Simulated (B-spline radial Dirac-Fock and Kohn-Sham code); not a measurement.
**Am²⁺: eigenvalues, ΔSCF and the reference**

System: americium as Am²⁺ in the configuration 1s2 2s2 2p6 3s2 3p6 3d10 4s2 4p6 4d10 4f14 5s2 5p6 5d10 5f7 6s2 6p6.

The density-functional columns are spherical, spin-unpolarised Dirac-Kohn-Sham results without Breit or QED terms: −ε is minus the orbital energy of the initial state and ΔSCF the difference of two total energies. The reference in the last column comes from Dirac-Fock (average of configuration) total-energy differences with a finite nucleus, the Breit interaction including its frequency dependence, and self-energy and vacuum-polarisation corrections. All numbers are from a radial finite-basis atomic code, in eV; a selection of levels is shown. The Kohn-Sham columns are given as differences from the reference. For the 1s level of heavy atoms much of the gap between ΔSCF and the reference is the Breit and QED part, -824.5 eV here; for other levels the error of the functional can be larger.

| level | PBE −ε − DF | PBE ΔSCF − DF | LDA −ε − DF | LDA ΔSCF − DF | Dirac-Fock |
| --- | --- | --- | --- | --- | --- |
| 1s | +103.2 | +918.1 | +12.7 | +824.3 | 124987.6 |
| 2s | -168.9 | -13.2 | -184.0 | -27.9 | 23830.8 |
| 2p1/2 | -96.9 | +109.3 | -104.6 | +101.7 | 22968.2 |
| 2p3/2 | -150.3 | +5.6 | -153.3 | +2.8 | 18527.5 |
| 3s | -114.0 | -67.8 | -118.0 | -71.6 | 6157.7 |
| 3p1/2 | -90.1 | -39.5 | -91.9 | -41.1 | 5767.0 |
| 3p3/2 | -93.8 | -51.3 | -94.4 | -51.7 | 4726.5 |
| 3d3/2 | -69.4 | -17.4 | -69.2 | -17.1 | 4116.8 |
| 3d5/2 | -72.8 | -23.4 | -72.5 | -23.1 | 3912.1 |
| 4s | -68.0 | -48.0 | -70.0 | -49.9 | 1645.5 |
| 4p1/2 | -57.9 | -37.7 | -58.8 | -38.6 | 1467.0 |
| 4p3/2 | -56.5 | -38.5 | -57.3 | -39.3 | 1189.0 |
| 4d3/2 | -42.0 | -23.8 | -42.1 | -23.8 | 905.7 |
| 4d5/2 | -41.8 | -24.1 | -41.9 | -24.2 | 855.1 |
| 4f5/2 | -20.9 | -2.3 | -20.4 | -1.8 | 480.4 |
| 4f7/2 | -21.3 | -2.9 | -20.8 | -2.5 | 467.3 |
| 5s | -26.4 | -16.4 | -26.1 | -16.1 | 390.4 |
| 5p1/2 | -20.7 | -11.0 | -20.3 | -10.5 | 317.6 |
| 5p3/2 | -21.5 | -12.6 | -21.5 | -12.6 | 250.5 |
| 5d3/2 | -11.0 | -2.6 | -10.8 | -2.5 | 141.2 |
| 5d5/2 | -11.0 | -2.8 | -10.9 | -2.7 | 131.1 |
| 5f | -3.3 | +3.2 | -3.0 | +3.5 | 19.20 |
| 6s | -8.4 | -2.0 | -8.1 | -1.6 | 72.41 |
| 6p1/2 | -4.7 | +1.3 | -4.4 | +1.7 | 49.31 |
| 6p3/2 | -4.2 | +1.3 | -4.0 | +1.6 | 38.16 |

Values without a named source are computed, but for edge energies of neutral atoms, which are taken from tables.
